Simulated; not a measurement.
`C[SiH2][NH][SnH3]` + `[NH2][Zn][SH]` → `C[S][Zn][NH2]` + `[SiH3][NH][SnH3]`  (substitution at a C–Si bond)

Program: an electronic-structure code. Geometries: PBE0-D4/def2-TZVP. ΔE: electronic, gas phase. CBS: MP2 limit from def2 TZ/QZ plus the TZ coupled-cluster correction, frozen cores. DFT in def2-TZVPP. Elements past krypton have def2 core potentials. For Sn outer-core shells are correlated without core-valence functions, which leaves a few kJ/mol of doubt a bond. Scalar relativity is left out up to krypton. One conformer a species, not always the lowest.

| level | ΔE (eV) |
| --- | --- |
| PBE | 0.69 |
| HF/CBS(def2) | 0.70 |

**Question.** What does CCSD(T)/CBS give? (Estimate.)

**Answer.** The calculation gave: +0.77 eV. The listed levels differ from it by -0.08, -0.07 eV.

Largest T1 diagnostic among the species: 0.015.

In def2-TZVPP, CCSD(T) changes the Hartree–Fock value by +0.07 eV (the triples alone add −0.00 eV) and MP2 changes it by +0.08 eV. The D4 term adds +0.04 eV with B3LYP and +0.02 eV with PBE0; it sums over pairs of atoms, weighted by their polarisabilities, and B3LYP, whose exchange is more repulsive, gets the larger term.

B3LYP here is the variant with VWN-RPA as its local correlation; programs differ in this.

CCSD(T)/CBS has its own doubt, a few kJ/mol and more with outer-core shells, so smaller differences from it don't rank the levels.

Wall-clock times of runs on species here (6 to 13 atoms): PBE0-D4/def2-TZVPP single point (4 runs), 1.4 to 4.9 s each; CCSD(T)/def2-TZVPP single point (2 runs), 3.2 to 5.8 min each. They ran on 2 to 4 threads of Arm Neoverse V1 or Arm Neoverse V2. The hosts were shared, so the times are rough. The program was a development build.
